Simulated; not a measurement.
`O[SiH2]C[SiH2]Cl` and `O[SiH](O)C[SiH2]Cl` differ in one atom or group.

PBE0-D4/def2-TZVP geometries, multiplicity 1. Each molecule was computed in one conformer, which needn't be the lowest.

| property | `O[SiH2]C[SiH2]Cl` |
| --- | --- |
| size of the dipole moment (PBE/def2-TZVPP) / D | 2.10 |
| size of the dipole moment (ωB97M-V/def2-TZVPP) / D | 2.16 |
| LUMO energy (ωB97M-V/def2-TZVPP) / eV | 1.51 |
| HOMO energy (PBE0/def2-TZVPP) / eV | -8.41 |
| HOMO–LUMO gap (PBE/def2-TZVPP) / eV | 6.06 |
| HOMO energy (PBE/def2-TZVPP) / eV | -7.06 |

(1) Give the same properties after the change, and the shifts. (Best estimate.)

Results:

(1) The program gave:
| property | `O[SiH](O)C[SiH2]Cl` | shift |
| --- | --- | --- |
| size of the dipole moment (PBE/def2-TZVPP) / D | 1.18 | -0.92 |
| size of the dipole moment (ωB97M-V/def2-TZVPP) / D | 1.25 | -0.91 |
| LUMO energy (ωB97M-V/def2-TZVPP) / eV | 1.90 | 0.39 |
| HOMO energy (PBE0/def2-TZVPP) / eV | -8.50 | -0.09 |
| HOMO–LUMO gap (PBE/def2-TZVPP) / eV | 6.44 | 0.38 |
| HOMO energy (PBE/def2-TZVPP) / eV | -7.13 | -0.07 |

With PBE0 the HOMO falls by 0.09 eV and the LUMO rises by 0.32 eV, so the gap widens by about 0.41 eV. PBE moves the HOMO by -0.07 eV and ωB97M-V by -0.09 eV. Dipoles are sizes alone; their direction can turn.

Positive LUMOs are unbound, so they and the gaps depend on the basis.

Wall times of runs on species here (12 to 13 atoms): PBE0-D4/def2-TZVPP single point (2 runs), 2.3 to 5.5 s each on 2 to 4 threads, plus one NVIDIA H100 GPU for one of the runs; PBE0-D4/def2-TZVP relaxation (2 runs), 41 to 67 s each on 2 to 4 threads, plus one NVIDIA H100 GPU for one of the runs. They ran on AMD EPYC 7R13 or Arm Neoverse V2. The hosts and some GPUs were shared, and the program was a development build.
